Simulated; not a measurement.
Polarisability of neutral samarium, [Xe] 4f6 6s2, at imaginary frequency. Method: scalar-relativistic Kohn-Sham, LDA (Slater exchange, VWN5 correlation), spin-polarised, spherical densities, finite nucleus; open shells are filled with parallel spins first (spin-orbit coupling, left out, can overturn this in heavy ions); Fermi nuclear charge, rms radius 5.0819 fm; computed with a radial shooting solver on a logarithmic mesh with Libxc functionals. Response by self-consistent Sternheimer equations with the Hartree and adiabatic LDA kernel, the relativistic mass of each level held fixed and spin-orbit coupling left out.

w (hartree),alpha1(iw) (bohr^3)
0.00266,174.3
0.0143,171.7
0.0360,158.2
0.0697,127.1
0.118,86.29
0.186,52.18
0.280,30.54
0.413,18.33
0.605,11.44
0.892,7.220
1.35,4.357
2.12,2.380
3.59,1.123
6.94,0.4167
17.5,0.09266

Static values: alpha1 = 174.4 bohr^3 (25.85 angstrom^3; uncoupled 334.5). C6 = 2769, triple-dipole C9 = 347200 atomic units. One-pole (London) frequency 4 C6 / (3 alpha1^2) = 0.121 hartree, against 0.131 for minus the highest occupied eigenvalue. Recommended static value: 192 bohr^3 (Schwerdtfeger and Nagle, 2023 table).

The run behind this took 1.8 s of wall time on one thread (processor not recorded).
